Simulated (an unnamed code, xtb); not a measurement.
One start relaxed at several levels (xtb for GFN2-xTB, else the unnamed code in def2-TZVP; the unnamed code runs restricted): C2H9ClSi2 (intended: SMILES C[SiH2][SiH2]CCl), torsions set: C1-Si2-Si3-C4 = 180 deg, Si2-Si3-C4-Cl5 = -60 deg, H6-C1-Si2-Si3 = 0 deg.

```xyz
14

C     -0.0529     2.4254    -0.5124
Si     0.6452     0.8674     0.2408
Si    -0.7227    -0.8426    -0.1988
C     -0.0385    -2.4116     0.5484
Cl     1.5647    -2.7557    -0.1405
H     -1.0071     2.1911    -1.0275
H     -0.2376     3.1715     0.2875
H      0.6713     2.8383    -1.2441
H      0.7645     1.0355     1.6964
H      1.9701     0.5932    -0.3345
H     -2.0528    -0.5664     0.3636
H     -0.8325    -1.0059    -1.6557
H      0.0535    -2.2850     1.6465
H     -0.7252    -3.2550     0.3303
```
Charge 0, spin multiplicity 1.

Bonds are judged by distance (1.2 times the sum of covalent radii, 1.32 for bridging hydrogen, 1.5 where pieces are held stiffly; atoms across a flat four-ring of two O, N, S or halogen bridges, and doubly bridged s-block atoms, are not joined).

```json
[
 {"level": "GFN2-xTB", "first stationary point": "very flat minimum (lowest mode 19 cm⁻¹; its symmetry is not resolved)", "lowering from it (kcal/mol)": "0.0", "final structure": "same bonds", "point group": "C1", "C–Cl bonds (Å)": "1.786", "C–Si bonds (Å)": "1.900 to 1.916", "Si–Si bonds (Å)": "2.320", "lowest mode (cm⁻¹)": "19", "rough cost (core-s, shared machine)": "-"},
 {"level": "PBE", "first stationary point": "minimum", "lowering from it (kcal/mol)": "0.0", "final structure": "same bonds", "point group": "C1", "C–Cl bonds (Å)": "1.806", "C–Si bonds (Å)": "1.890 to 1.904", "Si–Si bonds (Å)": "2.354", "lowest mode (cm⁻¹)": "30", "rough cost (core-s, shared machine)": "600"},
 {"level": "PBE0", "first stationary point": "minimum", "lowering from it (kcal/mol)": "0.0", "final structure": "same bonds", "point group": "C1", "C–Cl bonds (Å)": "(withheld)", "C–Si bonds (Å)": "(withheld)", "Si–Si bonds (Å)": "(withheld)", "lowest mode (cm⁻¹)": "31", "rough cost (core-s, shared machine)": "1000"}
]
```

Question: Estimate the withheld PBE0 entries.

Answer: 
- PBE0, C–Cl bonds (Å): 1.787
- PBE0, C–Si bonds (Å): 1.878 to 1.893
- PBE0, Si–Si bonds (Å): 2.346

PBE: Another start of this set ends 0.44 kcal/mol lower at this level (same bonds; that end against this one: another conformation, C–Si–Si–C torsions 73° against 171°; C1).
PBE0: Another start of this set ends 0.42 kcal/mol lower at this level (same bonds; that end against this one: another conformation, C–Si–Si–C torsions 73° against 171°; C1).
